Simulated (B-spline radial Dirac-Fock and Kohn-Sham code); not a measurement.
Bk⁶⁰⁺: scattering cross sections and density moments

System: Bk⁶⁰⁺ in the configuration [Kr] 4d1.

Level of theory: configuration-average Dirac-Fock orbitals; a radial finite-basis atomic code.

| Quantity | Value |
| --- | --- |
| Sum of ⟨r⟩ | 5.292 bohr |
| Sum of ⟨r²⟩ | 1.182 bohr² |
| Sum of ⟨1/r⟩ | 738.34 per bohr |
| Langevin diamagnetic susceptibility | -0.936 × 10⁻⁶ cm³/mol |
| Lamb shielding (α²/3)Σ⟨1/r⟩ | 13110 ppm |

Coherent scattering is the Thomson cross section weighted by f₀², without anomalous dispersion; incoherent scattering is Klein-Nishina weighted by S. The Lamb formula is the non-relativistic shielding expression. Electron correlation is left out. A dash stands where the photon energy is too low for the impulse approximation behind that column.

```
hν (keV)  coherent (b)  incoherent (b)  incoherent per electron (b)
       1         909.3               –                            –
       2         905.2               –                            –
       5         877.1               –                            –
  8.0478         828.4               –                            –
 17.4793         622.4               –                            –
      30         400.9           6.201                        0.168
     200         26.50           12.19                        0.330
    1000         1.404           7.577                        0.205
```

Incoherent scattering overtakes coherent scattering between 200 and 1000 keV.

Values without a named source are computed, but for edge energies of neutral atoms, which are taken from tables.
